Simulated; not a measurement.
A geometry relaxed with B3LYP-D3(BJ)/def2-TZVP, charge 0, multiplicity 1:

```xyz
11

H     -0.1987     2.6292    -1.0911
Si    -0.7599    -0.6698    -0.6250
O      1.3238     1.0628     0.3086
H      2.6025    -1.0001    -0.6078
Si    -0.2348     1.5747    -0.0494
Si     1.4515    -0.6101     0.2416
H      1.6633    -1.1772     1.5984
O     -1.9875    -1.5217     0.0920
H     -2.0800    -1.4654     1.0465
H     -0.8855    -0.9595    -2.0708
H     -0.8949     2.1370     1.1569
```

**Question.** Write the SMILES of this molecule.

**Answer.** `O[SiH]1[SiH2]O[SiH2]1`
